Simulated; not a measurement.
Reactions of `C=C=NB(C)C`.

Program: an electronic-structure code. Geometries: PBE0-D4/def2-TZVP. ΔE: electronic, gas phase. CCSD(T)/CBS is the MP2 limit (def2-TZVPP, def2-QZVPP) plus CCSD(T) − MP2 in def2-TZVPP, frozen cores. This one scheme is used for every species. Elements past krypton have def2 core potentials. For Ge, Se, Sn outer-core shells are correlated without core-valence functions, which leaves a few kJ/mol of doubt a bond. Scalar relativity is left out up to krypton. One conformer a species, not always the lowest.

(1) Order these by ΔE at CCSD(T)/CBS, lowest first. (Estimate.)
A. `C=C=NB(C)C` + `C#CC=O` → `CB(C)C=O` + `C#CN=C=C`
B. `C=C=NB(C)C` + GeH₄ → `C[B](C)[GeH3]` + `C=C=N`
C. `C=C=NB(C)C` + `C#CC` → `C#CB(C)C` + `C=C=NC`
D. `C=C=NB(C)C` + `C#[C][SnH3]` → `C[B](C)[SnH3]` + `C#CN=C=C`
E. `C=C=NB(C)C` + `C#[C][AlH2]` → `C[B](C)[AlH2]` + `C#CN=C=C`
F. `C=C=NB(C)C` + H₂Se → `CB(C)[SeH]` + `C=C=N`
G. `C=C=NB(C)C` + `CSC` → `CSB(C)C` + `C=C=NC`
H. `C=C=NB(C)C` + `F[SiH3]` → `CB(C)[SiH2]F` + `C=C=N`

Largest T1 diagnostic: 0.016, for `C#CC=O`.

## Answers

(1) F (+0.28 eV), G (+0.40 eV), C (+1.08 eV), B (+1.27 eV), H (+1.43 eV), A (+1.79 eV), D (+2.13 eV), E (+3.01 eV).

Wall-clock times of runs on species here (3 to 14 atoms): PBE0-D4/def2-TZVPP single point (20 runs), 0.55 to 8 s each; PBE0-D4/def2-TZVP vibrational analysis (18 runs), 4.5 s to 5.2 min each. They ran on 2 to 4 threads of various AMD EPYC, Arm Neoverse and Intel Xeon processors (where recorded). Some hosts were shared, so the times are rough. The program was a development build.
